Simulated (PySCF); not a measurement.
**cis-Pt(CN)2(CNMe)2 (C[N+]#[C-]->[Pt]([C]#N)([C]#N)<-[C-]#[N+]C, C6H6N4Pt): shieldings with and without spin–orbit coupling**

Geometry (Å), atoms numbered from 1 in this order:
```xyz
17

Pt    0.921    0.921   -0.047
C     2.913    0.913   -0.142
N     4.072    0.833   -0.197
C     0.926    2.915   -0.075
N     0.857    4.076   -0.089
C    -1.044    1.065    0.044
N    -2.190    1.253    0.094
C    -3.556    1.582    0.149
H    -3.665    2.675    0.209
H    -4.017    1.122    1.034
H    -4.065    1.218   -0.755
C     1.054   -1.047   -0.030
N     1.237   -2.195   -0.028
C     1.565   -3.563   -0.027
H     2.659   -3.674   -0.062
H     1.123   -4.054   -0.905
H     1.181   -4.039    0.886
```

Calculated values (PySCF 2.14 with density-fitted X2C routines): GIAO shieldings, PBE0/pcSseg-1 (x2c-TZVPall-2c with s functions decontracted on Pt), no solvent, Gaussian nuclear model, PBE0-D3(BJ)/def2-SVP geometry.

Equivalent atoms are averaged.

Isotropic shieldings, SFX2C-1e:
```json
{"atoms": "Pt1", "σ (ppm)": "3594"}
{"atoms": "N3/N5", "σ (ppm)": "-91.9"}
{"atoms": "N7/N13", "σ (ppm)": "92.4"}
{"atoms": "C2/C4", "σ (ppm)": "52.8"}
{"atoms": "C6/C12", "σ (ppm)": "31.3"}
{"atoms": "C8/C14", "σ (ppm)": "156.7"}
{"atoms": "H9/H10/H11/H15/H16/H17", "σ (ppm)": "27.88"}
```

(1) Give the shieldings of the two-component calculation and the changes.

(2) How much does spin–orbit coupling lower the total energy, and what happens to the HOMO–LUMO gap?

Answers

(1) 
```csv
atoms,place against the nearest atom past Zn,spin change,"σ, full (ppm)"
Pt1,itself,+4431,8025
N3/N5,2 bonds away,+0.1,-91.8
N7/N13,2 bonds away,-2.3,90.1
C2/C4,bonded,+20.6,73.5
C6/C12,bonded,+13.9,45.2
C8/C14,3 bonds away,+0.3,157.0
H9/H10/H11/H15/H16/H17,4 bonds away,+0.04,27.91
```

Spin change: spin–orbit X2C less spin-free X2C; at a heavy nucleus it also holds the spin-dependent field terms, which shield all compounds of the element alike (a few ppm at F already). Among H and C the largest spin change is at C2/C4 (bonded): shielded by 20.6 ppm, so its chemical shift falls against a spin-free estimate.

(2) With screened-nuclear spin–orbit coupling the energy falls by 468.2 eV, nearly all of it in the cores of the heavy atoms; the gap goes from 5.88 to 5.69 eV.

Run times: of two timed runs behind this (inputs of 17 atoms), the shorter took 4.7 min of wall time and the longer 19 min, on one thread of Arm Neoverse V1. The hosts were shared, so the times are rough.
